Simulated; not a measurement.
C2H2N2, SMILES `[C-]#[N+][C]N` (charge 0, multiplicity 1).

Cartesian coordinates (Å):
```xyz
6

C      2.3486    -0.0437     0.5963
N      1.2201    -0.2829     0.3640
C     -0.0071    -0.7881     0.0512
N     -0.9282     0.1341     0.1365
H     -0.7535     1.1007     0.4012
H     -1.8798    -0.1201    -0.0722
```
Charge 0, multiplicity 1.

### Question
Give the natural occupations of the active orbitals, the CASSCF energy and the corrected energy for the program with frozen-core SC-NEVPT2@CASSCF(2e,2o)/cc-pVTZ // PBE0-D3(BJ)/def2-TZVP.

### Answer

```yaml
natural_occupations: 1.95, 0.05
CASSCF energy: -185.7938 Ha
corrected_energy: -186.4348 Ha
```
